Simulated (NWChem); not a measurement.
|  | SMILES | formula | geometry optimised at |
|---|---|---|---|
| A | [CH3][Al]([NH2])[NH2] | CH7AlN2 | PBE0/def2-SVP |
| B | [CH3][Sn][Cl] | CH3ClSn, singlet | PBE0/def2-SVP |
| C | C(=C([SiH3])N)=C | C3H7NSi | PBE0/def2-SVP |
| D | [SH][SnH] | SnH2S, singlet | PBE0/def2-SVP |

**Question.** Rank by dipole moment, lowest first, as NWChem gives it at B3LYP/def2-SVP; def2 core potentials past Kr. Flexible species stand in one conformer each, which need not be the lowest.

**Answer.** A (0.79 D), C (1.37 D), D (1.76 D), B (2.68 D)
